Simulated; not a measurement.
`C[B](N)[GaH2]` + `B1CN1` → `[GaH2][N]1BC1` + `CBN` at 700 K and 1 bar (cleavage of the Ga–B bond).

Calculated with an electronic-structure code (gas phase, PBE0-D4/def2-TZVP geometries, no zero-point term in ΔE). CCSD(T)/CBS adds triple-zeta CCSD(T) − MP2 to the extrapolated MP2 energy (def2 sets, frozen cores). This one scheme is used for every species. For Ga outer-core shells are correlated without core-valence functions, which leaves a few kJ/mol of doubt a bond. Scalar relativity is left out up to krypton. One conformer a species, not always the lowest.

```json
{"species": "`C[B](N)[GaH2]`", "CCSD(T)/CBS energy (Eh)": "-2045.72929", "H − E (kJ/mol)": "292.4", "S (J/(mol·K))": "469.1"}
{"species": "`B1CN1`", "CCSD(T)/CBS energy (Eh)": "-119.91915", "H − E (kJ/mol)": "185.9", "S (J/(mol·K))": "321.1"}
{"species": "`[GaH2][N]1BC1`", "CCSD(T)/CBS energy (Eh)": "-2044.47092", "H − E (kJ/mol)": "218.1", "S (J/(mol·K))": "420.9"}
{"species": "`CBN`", "CCSD(T)/CBS energy (Eh)": "-121.21267", "H − E (kJ/mol)": "256.5", "S (J/(mol·K))": "356.6"}
```

H − E and S are ideal-gas, rigid-rotor, harmonic terms from PBE0-D4/def2-TZVP, for one conformer and one mirror image of each species. 1 Eh = 2625.50 kJ/mol, R = 8.31446 J/(mol·K).

**Question.** By hand: ΔE, ΔH, ΔS and ΔG.

**Answer.** ΔE = (-2044.47092) + (-121.21267) − (-2045.72929) − (-119.91915) = -0.03515 Eh = -92.3 kJ/mol. Δ(H − E) = 218.1 + 256.5 − 292.4 − 185.9 = -3.7, so ΔH = -96.0 kJ/mol. ΔS = 420.9 + 356.6 − 469.1 − 321.1 = -12.7 J/(mol·K). ΔG = -96.0 − 700 × (-12.7)/1000 = -87.1 kJ/mol.

**Question.** By hand: the equilibrium constant, and the temperature at which ΔG would vanish if ΔH and ΔS stayed fixed.

**Answer.** log₁₀ K = −ΔG/(RT ln 10) = 6.5. ΔG = 0 at ΔH/ΔS = 7559 K, far beyond where these terms or the molecules hold.

The number of gas molecules stays the same, so ΔS is small and ΔH decides. A doubt of 5 kJ/mol in ΔE shifts log₁₀ K by 0.4 here. Other conformers and mirror images would add mixing entropy, several J/(mol·K) or more a flexible species. These are equilibria of isolated gas molecules and say nothing of rates. Largest T1 diagnostic: 0.014 (customary marks: 0.02 for closed shells, 0.045 for open ones).

Wall times of runs on species here (7 to 11 atoms): PBE0-D4/def2-TZVP relaxation (4 runs), 7 to 86 s each; PBE0-D4/def2-TZVP vibrational analysis (4 runs), 29 s to 5.3 min each. They ran on 2 threads of various Arm Neoverse and Intel Xeon processors (where recorded). Some hosts were shared with other jobs. The program was a development build.
